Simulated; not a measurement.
Polarisability of neutral polonium, [Hg] 6p4, at imaginary frequency. All-electron calculation, scalar-relativistic Kohn-Sham, LDA (Slater exchange, Perdew-Wang correlation), spin-polarised, spherical densities, finite nucleus; open shells are filled with parallel spins first (spin-orbit coupling, left out, can overturn this in heavy ions); Fermi nuclear charge, rms radius 5.5628 fm. Program: a radial shooting solver on a logarithmic mesh with Libxc functionals. Response by self-consistent Sternheimer equations with the Hartree and adiabatic LDA kernel, the relativistic mass of each level held fixed and spin-orbit coupling left out.

| w (hartree) | alpha1(iw) (bohr^3) |
|---|---|
| 0.00266 | 48.34 |
| 0.0143 | 48.22 |
| 0.0360 | 47.57 |
| 0.0697 | 45.61 |
| 0.118 | 41.49 |
| 0.186 | 35.02 |
| 0.280 | 27.14 |
| 0.413 | 19.36 |
| 0.605 | 12.83 |
| 0.892 | 8.023 |
| 1.35 | 4.772 |
| 2.12 | 2.651 |
| 3.59 | 1.277 |
| 6.94 | 0.4679 |
| 17.5 | 0.1087 |

Static values: alpha1 = 48.35 bohr^3 (7.164 angstrom^3; uncoupled 75.91). Recommended static value: 44 bohr^3 (Schwerdtfeger and Nagle, 2023 table).

Timing: the calculation behind this took 2.3 s (wall time) on one thread (processor not recorded).
